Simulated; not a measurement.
One change: `C[CH](C)[Ge][Cl]` becomes `CC(C)I`.

PBE0-D4/def2-TZVP geometries, multiplicity 1. Each molecule was computed in one conformer, which needn't be the lowest.

Elements past krypton have def2 core potentials. Scalar relativity is left out up to krypton. Spin–orbit coupling is left out; it splits and shifts lone-pair levels of the heavy atoms by tenths of an eV.

```tsv
property	`C[CH](C)[Ge][Cl]`
HOMO energy (PBE0/def2-TZVPP) / eV	-6.48
ideal-gas entropy at 298 K and 1 bar (rigid rotor, harmonic PBE0-D4/def2-TZVP) / J/(mol·K)	377
size of the dipole moment (B3LYP/def2-TZVPP) / D	2.25
size of the dipole moment (ωB97M-V/def2-TZVPP) / D	2.30
zero-point energy (PBE0-D4/def2-TZVP) / kJ/mol	246.4
HOMO–LUMO gap (PBE/def2-TZVPP) / eV	2.00
```

Task: Give the same properties after the change, and the shifts. (Estimate.)

Result: The calculation gave: 
```tsv
property	`CC(C)I`	shift
HOMO energy (PBE0/def2-TZVPP) / eV	-7.15	-0.67
ideal-gas entropy at 298 K and 1 bar (rigid rotor, harmonic PBE0-D4/def2-TZVP) / J/(mol·K)	322	-55
size of the dipole moment (B3LYP/def2-TZVPP) / D	2.20	-0.05
size of the dipole moment (ωB97M-V/def2-TZVPP) / D	2.18	-0.12
zero-point energy (PBE0-D4/def2-TZVP) / kJ/mol	246.1	-0.3
HOMO–LUMO gap (PBE/def2-TZVPP) / eV	4.37	2.37
```

With PBE0 the HOMO falls by 0.67 eV and the LUMO rises by 1.91 eV, so the gap widens by about 2.58 eV. PBE moves the HOMO by -0.59 eV and ωB97M-V by -0.76 eV. The zero-point energy changes by -0.3 kJ/mol with -3 modes. Dipoles are sizes alone; their direction can turn. Modes under 60 cm⁻¹, often nearly free rotors, make the harmonic entropy too high.

Positive LUMOs are unbound, so they and the gaps depend on the basis.

B3LYP here is the variant with VWN-RPA as its local correlation; programs differ in this.

Wall-clock times of runs on species here (11 to 12 atoms): PBE0-D4/def2-TZVPP single point (2 runs), 2.2 to 3.9 s each; B97M-V/def2-TZVPP single point (2 runs), 8 to 12 s each; wB97M-V/def2-TZVPP single point (2 runs), 9 to 14 s each; PBE0-D4/def2-TZVP relaxation (2 runs), 19 to 27 s each; PBE0-D4/def2-TZVP vibrational analysis (2 runs), 2 to 3.5 min each. They ran on 4 threads of Arm Neoverse V2. The hosts were shared with other jobs. The program was a development build.
